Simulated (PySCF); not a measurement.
Substituent effects on chemical shifts

Parent skeleton `[CH3:1][NH:2][CH:3]1[CH:4]=[N:5][SiH2:6][CH2:7]1`; one hydrogen on atom 2 is replaced by X. Hydrogens on one atom are averaged.

Fast rotation and ring inversion assumed for equivalent nuclei, non-relativistic, one conformer, isolated molecule. Geometry from GFN2-xTB; shieldings: GIAO PBE0/pcSseg-1; PySCF 2.14.

δ = σ(ref) − σ, references computed at the same level: ¹³C (σ = 186.93 ppm) and ²⁹Si (σ = 349.16 ppm) and ¹H (σ = 31.72 ppm) vs TMS; NH3 for ¹⁵N (σ = 267.73 ppm).

Known members:
```csv
X,C1,N2,C3,C4,N5,Si6,C7,H(C1),H(C3)
COCH3,32.7,132.2,66.5,194.0,395.6,-2.0,11.0,2.78,5.92
C2H5,41.8,55.1,80.7,195.9,389.6,0.0,3.8,2.46,3.83
CHO,31.2,140.2,62.5,191.5,401.0,1.2,9.1,2.70,5.81
```

Four more derivatives gave (δ, ppm):
```tsv
compound	C1	N2	C3	C4	N5	Si6	C7	H(C1)	H(C3)
1	42.4	39.4	79.5	196.0	388.6	1.2	-0.1	2.24	3.83
2	38.7	50.8	74.7	197.3	388.2	-0.6	0.0	2.22	4.04
3	32.0	92.2	78.3	194.2	395.2	-0.8	9.5	2.44	4.03
4	37.3	60.9	77.8	196.3	388.5	0.0	1.7	2.22	3.97
```

Their substituents are CH3, allyl, cPr, vinyl. Which is which?

Results:

1: X = CH3 (CN(C)[C@@H]1C=N[SiH2]C1); 2: X = allyl (C=CCN(C)[C@@H]1C=N[SiH2]C1); 3: X = vinyl (C=CN(C)[C@H]1C=N[SiH2]C1); 4: X = cPr (CN(C1CC1)[C@H]1C=N[SiH2]C1).

Experimental scales use liquid or dissolved standards, which lie at an offset from isolated NH3 (liquid NH3: subtract about 20 ppm). Unscaled 15N shifts of sp2 nitrogen come out 20 to 40 ppm too high even then.

Cost: 7 timed runs behind this (PBE0/pcSseg-1 NMR shielding; inputs of 19 to 24 atoms) took 45 to 71 s of wall time each (median 65 s), on one thread of Arm Neoverse V1. The hosts were shared with other jobs, which can slow a run.
